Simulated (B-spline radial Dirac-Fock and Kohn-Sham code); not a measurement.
**X-ray lines that fill the M5 vacancy in Rn³⁺**

System: Rn³⁺, configuration [Xe] 4f14 5d10 6s2 6p3.

Level of theory: independent-particle rates on relativistic LDA orbitals of the hole state (multipoles up to L = 3, Coulomb Auger matrix elements, transition energies from Dirac-Fock); an atomic code on a B-spline grid.

```tsv
line	multipole	energy (eV)	width (meV)	share (%)
M5-N3	E1	2089.3	3.10	2.92
M5-N6	E1	2656.8	4.97	4.69
M5-N7	E1	2663.6	97.3	91.7
M5-O3	E1	2758.0	0.646	0.609
M5-P3	E1	2889.3	0.0542	0.0511
```

The listed lines hold 100.0 % of the radiative rate. The radiative width is 0.106 eV in the length form and 0.107 eV in the velocity form; the two differ because the transition energies are not eigenvalue differences of the potential that gave the orbitals.

Values without a named source are computed, but for edge energies of neutral atoms, which are taken from tables.
